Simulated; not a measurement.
Ta V, configuration [Kr] 4d10 4f14 5s1 5p6 5d1 5f1 (not the ground configuration). All-electron calculation, scalar-relativistic Kohn-Sham, PBE, spin-polarised, spherical densities, finite nucleus; open shells are filled with parallel spins first (spin-orbit coupling, left out, can overturn this in heavy ions); Fermi nuclear charge, rms radius 5.3507 fm. Program: a radial shooting solver on a logarithmic mesh with Libxc functionals.

Normalised radial functions P(r) = r R(r), r in bohr:

r	5s up	5d down	5f up
0.002015	0.1043	0.0000	0.0000
0.002346	0.1152	0.0001	0.0000
0.002731	0.1267	0.0001	0.0000
0.003179	0.1385	0.0001	0.0000
0.003701	0.1502	0.0002	0.0000
0.004309	0.1615	0.0003	0.0000
0.005016	0.1719	0.0004	0.0000
0.005839	0.1805	0.0006	0.0000
0.006798	0.1864	0.0010	0.0000
0.007978	0.1886	0.0015	0.0000
0.009287	0.1854	0.0022	0.0000
0.01081	0.1756	0.0033	0.0000
0.01259	0.1577	0.0048	0.0000
0.01465	0.1302	0.0071	0.0001
0.01706	0.0922	0.0105	0.0001
0.01986	0.0433	0.0152	0.0002
0.02312	-0.0157	0.0219	0.0003
0.02691	-0.0823	0.0312	0.0005
0.03133	-0.1519	0.0438	0.0009
0.03648	-0.2171	0.0605	0.0014
0.0428	-0.2705	0.0834	0.0024
0.04983	-0.2946	0.1105	0.0040
0.05801	-0.2813	0.1426	0.0064
0.06753	-0.2218	0.1783	0.0101
0.07862	-0.1146	0.2146	0.0155
0.09153	0.0316	0.2467	0.0235
0.1066	0.1940	0.2674	0.0346
0.124	0.3373	0.2681	0.0496
0.1444	0.4187	0.2401	0.0690
0.1681	0.3998	0.1768	0.0927
0.1973	0.2521	0.0710	0.1215
0.2297	0.0085	-0.0585	0.1506
0.2674	-0.2770	-0.1980	0.1783
0.3113	-0.5172	-0.3211	0.2010
0.3624	-0.6225	-0.3977	0.2142
0.4218	-0.5352	-0.4027	0.2143
0.4911	-0.2567	-0.3234	0.1987
0.5717	0.1495	-0.1646	0.1666
0.6656	0.5802	0.0527	0.1185
0.7748	0.9291	0.2965	0.0556
0.902	1.1217	0.5304	-0.0206
1.059	1.1296	0.7286	-0.1131
1.232	0.9816	0.8439	-0.2099
1.435	0.7465	0.8740	-0.3111
1.67	0.4966	0.8213	-0.4103
1.944	0.2870	0.7040	-0.4993
2.263	0.1423	0.5492	-0.5676
2.635	0.0595	0.3856	-0.6036
3.068	0.0206	0.2397	-0.5969
3.571	0.0057	0.1294	-0.5414
4.157	0.0012	0.0594	-0.4429
4.879	0.0002	0.0215	-0.3162
5.68	0.0000	0.0066	-0.2002
6.612	0.0000	0.0016	-0.1076
7.697	0.0000	0.0003	-0.0475
8.961	0.0000	0.0000	-0.0167
10.43	0.0000	0.0000	-0.0045

5s up: eigenvalue -124.70 eV, 4 radial nodes at r = 0.0222, 0.0888, 0.231, 0.542 bohr, <r> = 1.08 bohr, 90 % of the charge inside 1.54 bohr. 5d down (empty): eigenvalue -46.109 eV, 2 radial nodes at r = 0.215, 0.643 bohr, <r> = 1.64 bohr, 90 % of the charge inside 2.44 bohr. 5f up: eigenvalue -19.921 eV, 1 radial node at r = 0.868 bohr, <r> = 3.18 bohr, 90 % of the charge inside 4.72 bohr.

Time and hardware: the calculation behind this took 0.37 s on one thread (processor not recorded).
